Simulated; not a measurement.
Results of a calculation; reference values are marked as such.
Species: Li+. Configuration: [He].

Level of theory: Dirac Kohn-Sham, PBE, spin-unpolarised, spherical densities, finite nucleus; Fermi nuclear charge, rms radius 2.444 fm (a radial shooting solver on a logarithmic mesh with Libxc functionals).

Energy parts (Ry):
total: -14.51511
kinetic: 14.43529
electron-nucleus: -32.18593
Hartree: 6.55827
exchange-correlation: -3.32275

Orbitals (lengths in bohr, moments of r in powers of bohr; r(max) is where P^2 peaks; r(90%) holds 90 % of the orbital's charge):
[
 {"orbital": "1s1/2", "occ.": "2", "eigenvalue (Ry)": "-4.44037", "r(max)": "0.3604", "r(90%)": "1.05"}
]

The highest occupied level is 1s1/2 at -60.414 eV. The electron density at the nucleus is 13.93 e/bohr^3. Summed over all electrons, <r^2> = 0.9195 bohr^2, which gives a Langevin (diamagnetic) susceptibility term of -0.728 x 10^-6 cm^3/mol. For comparison, the ionisation energy in NIST's Atomic Spectra Database is 75.640 eV (theoretical). In exact Kohn-Sham theory the highest level is minus the ionisation energy, but local and semilocal functionals leave it too shallow, through self-interaction and a potential that decays too fast; potentials with the right tail come closer. The density falls to 0.001 e/bohr^3 at r = 1.86 bohr.

The run behind this needed 0.04 s (wall time) on one thread (processor not recorded).
